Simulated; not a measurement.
Reactions of CH6BNOS, SMILES `COB(N)S`.

Program: an electronic-structure code. Geometries: PBE0-D4/def2-TZVP. ΔE: electronic, gas phase. CBS: MP2 limit from def2 TZ/QZ plus the TZ coupled-cluster correction, frozen cores. This one scheme is used for every species. Open shells (•) are unrestricted, without spin–orbit coupling. For Br outer-core shells are correlated without core-valence functions, which leaves a few kJ/mol of doubt a bond. Scalar relativity is left out up to krypton. Each species was taken in one conformer, which may not be the lowest.

```tsv
reaction	CCSD(T)/CBS(def2) (eV)
`COB(N)S` + `CO[SiH]([SiH3])S` → `COB(S)OC` + `N[SiH]([SiH3])S`	?
`COB(N)S` + `[OH][Zn][SH]` → `NB(S)S` + `C[O][Zn][OH]`	?
`COB(N)S` + HBr → `COB(N)Br` + H₂S	-0.32
`COB(N)S` → `NBS` + `C=O`	2.15
`COB(N)S` + `O[SiH3]` → `NB(S)O[SiH3]` + CH₃OH	-0.04
`COB(N)S` + `O[SiH3]` → `COB(S)O[SiH3]` + NH₃	-0.35
`COB(N)S` + H–F → `COB(F)S` + NH₃	-0.42
`COB(N)S` → `CO[B]N`• + `[SH]`•	4.62
```

Task: Fill in the missing values. (Estimate.)

Result: the program gave: `COB(N)S` + `CO[SiH]([SiH3])S` → `COB(S)OC` + `N[SiH]([SiH3])S`: +0.17 eV; `COB(N)S` + `[OH][Zn][SH]` → `NB(S)S` + `C[O][Zn][OH]`: +1.27 eV.

Largest T1 diagnostic: 0.017, for `C[O][Zn][OH]`.

Wall times of runs on species here: PBE0-D4/def2-TZVP vibrational analysis (17 runs), 1.2 s to 10 min each. They ran on 2 to 4 threads of various AMD EPYC, Arm Neoverse and Intel Xeon processors (where recorded), plus one NVIDIA H100 GPU for one of the runs. Some shared hosts and GPUs; development build.
